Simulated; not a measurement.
Two isomers of C7H12: A = `C1C[C@H]2CC[C@@H]1C2`, B = `C[C@@]12CCC[C@@H]1C2`.

Isolated molecules relaxed with PBE0-D4/def2-TZVP; ΔE leaves out vibrations. CCSD(T)/CBS adds triple-zeta CCSD(T) − MP2 to the extrapolated MP2 energy (def2 sets, frozen cores). DFT in def2-TZVPP. B3LYP here is the variant with VWN-RPA as its local correlation; programs differ in this.

(1) Which isomer does CCSD(T)/CBS put lower? Give the gap. (An estimate is asked.)

(2) Give E(B) − E(A) in kJ/mol with PBE0-D4, BLYP-D4, CCSD(T)/def2-SVP, HF/def2-TZVPP, B2PLYP, B3LYP, CCSD/def2-TZVPP. (Best estimate.)

Largest T1 diagnostic: 0.009.

## Answers

(1) Computed: A, by 63.0 kJ/mol.

(2) Computed: PBE0-D4 56.9, BLYP-D4 49.1, CCSD(T)/def2-SVP 55.9, HF/def2-TZVPP 52.9, B2PLYP 53.9, B3LYP 46.6, CCSD/def2-TZVPP 63.1. None reverses the order clearly.

From r2SCAN to r2SCAN0 (25 % exact exchange), in def2-TZVPP and without D4, E(B) − E(A) moves by +3.2 kJ/mol. In def2-TZVPP, CCSD(T) changes the Hartree–Fock value by +10.9 kJ/mol (the triples alone add +0.7 kJ/mol) and MP2 changes it by +10.1 kJ/mol.

Wall times of runs on species here (19 atoms): PBE0-D4/def2-TZVPP single point (2 runs), 3.7 to 5.5 s each; CCSD(T)/def2-TZVPP single point (2 runs), 17 s to 3.3 min each. They ran on one NVIDIA H100 GPU, with 2 threads of AMD EPYC 7R13. The hosts and some GPUs were shared with other jobs. The program was a development build.
